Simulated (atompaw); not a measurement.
# Logarithmic derivatives: Nd (Z = 60), PAW (atompaw)

neodymium, PAW, made with atompaw 4.2.0.5 (PBEsol, scalar-relativistic). Core [Kr] 4d10 5s2, reference 4f4 5p6 5d0 6s2 6p0. Waves: 6s (bound): rc 3.00 bohr; 6s channel at 0.2 Ry: rc 3.00 bohr; 5p (bound): rc 2.20 bohr; 6p (bound, empty): rc 2.95 bohr; 5d (bound, empty): rc 3.00 bohr; 5d channel at 3.05 Ry: rc 3.00 bohr; 4f (bound): rc 2.00 bohr; 4f channel at 0.4 Ry: rc 2.00 bohr. Local part: vpsmatchnc scheme with l = 4 at 0 Ry, radius 2.10 bohr. Core correction: smooth core density matched at 2.00 bohr. Augmentation charge: gaussian compensation charge, radius 2.35 bohr; PAW radius 3.00 bohr; waves and projectors: custom polynom2 7 10 vanderbiltortho.

The phase is arctan(r·u′/u) with u = r·R(r), unwrapped; energies in Ry, scanned from -4 to 5 Ry. A pole is an energy at which the radial function vanishes at the test radius. The pseudo phase is shifted by a multiple of π to meet the all-electron one at the reference energy, and phase errors are pseudo minus all-electron; the curves can meet again beyond the range given. Levels narrower than the energy grid can be missing from the lists of poles. n/a: not evaluated, since a narrow level or a reset projector energy made the automatic matching unsafe.

**Question.** For each channel, where are the poles, and over which energies does the pseudopotential scatter like the atom?

**Answer.**

```tsv
channel	radius (bohr)	reference energy (Ry)	poles, all-electron	poles, pseudo	unbroken range about the reference energy with phases within 0.05 rad	phase error 1 Ry above the reference energy (rad)
s	3.01	-0.26	-2.90, 2.68	2.69	n/a	n/a
p	3.01	-0.09	-1.43, 3.92	-1.43, 0.75	-1.8 to 0.3	-2.278
d	3.01	-0.14	0.70	0.69, 4.52	below 4.0	-0.003
f	3.01	-0.13	-0.07, 3.34	-0.07, 3.43	below 4.6	+0.000
```

Note: ghost states, extra bound levels that the all-electron valence spectrum of the same l lacks: s at -141.4 eV, s at -16.2 eV. A true bound ghost makes a file unfit for plane-wave use.

Phases in the s channel:

```json
{"E (Ry)": "-4.00", "all-electron": "1.366", "pseudo": "1.402"}
{"E (Ry)": "-3.52", "all-electron": "1.323", "pseudo": "1.389"}
{"E (Ry)": "-3.04", "all-electron": "-0.162", "pseudo": "1.371"}
{"E (Ry)": "-2.56", "all-electron": "-1.738", "pseudo": "1.349"}
{"E (Ry)": "-2.08", "all-electron": "-1.798", "pseudo": "1.318"}
{"E (Ry)": "-1.60", "all-electron": "-1.851", "pseudo": "1.270"}
{"E (Ry)": "-1.12", "all-electron": "-1.928", "pseudo": "-1.895"}
{"E (Ry)": "-0.64", "all-electron": "-2.068", "pseudo": "-2.067"}
{"E (Ry)": "-0.16", "all-electron": "-2.426", "pseudo": "-2.426"}
{"E (Ry)": "0.32", "all-electron": "-3.467", "pseudo": "-3.467"}
{"E (Ry)": "0.80", "all-electron": "-4.242", "pseudo": "-4.241"}
{"E (Ry)": "1.28", "all-electron": "-4.491", "pseudo": "-4.490"}
{"E (Ry)": "1.76", "all-electron": "-4.603", "pseudo": "-4.601"}
{"E (Ry)": "2.24", "all-electron": "-4.669", "pseudo": "-4.668"}
{"E (Ry)": "2.72", "all-electron": "-4.716", "pseudo": "-4.716"}
{"E (Ry)": "3.20", "all-electron": "-4.755", "pseudo": "-4.757"}
{"E (Ry)": "3.68", "all-electron": "-4.792", "pseudo": "-4.801"}
{"E (Ry)": "4.16", "all-electron": "-4.834", "pseudo": "-4.858"}
{"E (Ry)": "4.64", "all-electron": "-4.888", "pseudo": "-4.957"}
```

Time and hardware: the atompaw run behind this needed 23 s on one thread (processor not recorded).
